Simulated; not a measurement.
Species: Th VI. Configuration: [Hg] 6p5 (the NIST ground configuration).

Calculated with a radial shooting solver on a logarithmic mesh with Libxc functionals: scalar-relativistic Kohn-Sham, PBE, spin-polarised, spherical densities, finite nucleus; open shells are filled with parallel spins first (spin-orbit coupling, left out, can overturn this in heavy ions); Fermi nuclear charge, rms radius 5.7848 fm.

Energy parts (hartree):
| part | energy |
|---|---|
| total | -26428.8408 |
| kinetic | 30772.3417 |
| electron-nucleus | -66470.3683 |
| Hartree | 9720.9579 |
| exchange-correlation | -451.7721 |

Orbitals (lengths in bohr, moments of r in powers of bohr):
[
 {"orbital": "1s up", "occ.": "1", "eigenvalue (hartree)": "-4040.898", "<r^2>": "0.0002786"},
 {"orbital": "1s down", "occ.": "1", "eigenvalue (hartree)": "-4040.896", "<r^2>": "0.0002786"},
 {"orbital": "2s up", "occ.": "1", "eigenvalue (hartree)": "-750.8645", "<r^2>": "0.004174"},
 {"orbital": "2s down", "occ.": "1", "eigenvalue (hartree)": "-750.8637", "<r^2>": "0.004174"},
 {"orbital": "2p up", "occ.": "3", "eigenvalue (hartree)": "-629.1173", "<r^2>": "0.003689"},
 {"orbital": "2p down", "occ.": "3", "eigenvalue (hartree)": "-629.1160", "<r^2>": "0.003689"},
 {"orbital": "3s up", "occ.": "1", "eigenvalue (hartree)": "-189.5301", "<r^2>": "0.02673"},
 {"orbital": "3s down", "occ.": "1", "eigenvalue (hartree)": "-189.5291", "<r^2>": "0.02673"},
 {"orbital": "3p up", "occ.": "3", "eigenvalue (hartree)": "-155.5145", "<r^2>": "0.02843"},
 {"orbital": "3p down", "occ.": "3", "eigenvalue (hartree)": "-155.5134", "<r^2>": "0.02843"},
 {"orbital": "3d up", "occ.": "5", "eigenvalue (hartree)": "-124.8905", "<r^2>": "0.02364"},
 {"orbital": "3d down", "occ.": "5", "eigenvalue (hartree)": "-124.8894", "<r^2>": "0.02364"},
 {"orbital": "4s up", "occ.": "1", "eigenvalue (hartree)": "-48.97021", "<r^2>": "0.1242"},
 {"orbital": "4s down", "occ.": "1", "eigenvalue (hartree)": "-48.96857", "<r^2>": "0.1242"},
 {"orbital": "4p up", "occ.": "3", "eigenvalue (hartree)": "-37.84070", "<r^2>": "0.1442"},
 {"orbital": "4p down", "occ.": "3", "eigenvalue (hartree)": "-37.83898", "<r^2>": "0.1442"},
 {"orbital": "4d up", "occ.": "5", "eigenvalue (hartree)": "-26.26364", "<r^2>": "0.1581"},
 {"orbital": "4d down", "occ.": "5", "eigenvalue (hartree)": "-26.26174", "<r^2>": "0.1581"},
 {"orbital": "4f up", "occ.": "7", "eigenvalue (hartree)": "-13.86944", "<r^2>": "0.1609"},
 {"orbital": "4f down", "occ.": "7", "eigenvalue (hartree)": "-13.86742", "<r^2>": "0.1609"},
 {"orbital": "5s up", "occ.": "1", "eigenvalue (hartree)": "-12.14510", "<r^2>": "0.5430"},
 {"orbital": "5s down", "occ.": "1", "eigenvalue (hartree)": "-12.14082", "<r^2>": "0.5430"},
 {"orbital": "5p up", "occ.": "3", "eigenvalue (hartree)": "-8.74897", "<r^2>": "0.6893"},
 {"orbital": "5p down", "occ.": "3", "eigenvalue (hartree)": "-8.74485", "<r^2>": "0.6889"},
 {"orbital": "5d up", "occ.": "5", "eigenvalue (hartree)": "-5.07799", "<r^2>": "0.9719"},
 {"orbital": "5d down", "occ.": "5", "eigenvalue (hartree)": "-5.07136", "<r^2>": "0.9686"},
 {"orbital": "6s up", "occ.": "1", "eigenvalue (hartree)": "-3.36594", "<r^2>": "2.497"},
 {"orbital": "6s down", "occ.": "1", "eigenvalue (hartree)": "-3.33666", "<r^2>": "2.489"},
 {"orbital": "6p up", "occ.": "3", "eigenvalue (hartree)": "-2.48208", "<r^2>": "3.466"},
 {"orbital": "6p down", "occ.": "2", "eigenvalue (hartree)": "-2.44920", "<r^2>": "3.476"}
]

The highest occupied level is 6p down at -66.646 eV. The density falls to 0.001 e/bohr^3 at r = 3.36 bohr. Summed over all electrons, <r^2> = 42.70 bohr^2, which gives a Langevin (diamagnetic) susceptibility term of -33.8 x 10^-6 cm^3/mol. For comparison, the ionisation energy in NIST's Atomic Spectra Database is 69 eV (theoretical). In exact Kohn-Sham theory the highest level is minus the ionisation energy, but local and semilocal functionals leave it too shallow, through self-interaction and a potential that decays too fast; potentials with the right tail come closer. The electron density at the nucleus is 5.728e+06 e/bohr^3 (large components only). Spin moment in Bohr magnetons: 1.

Run time: the run behind this took 0.3 s of wall time on one thread (processor not recorded).
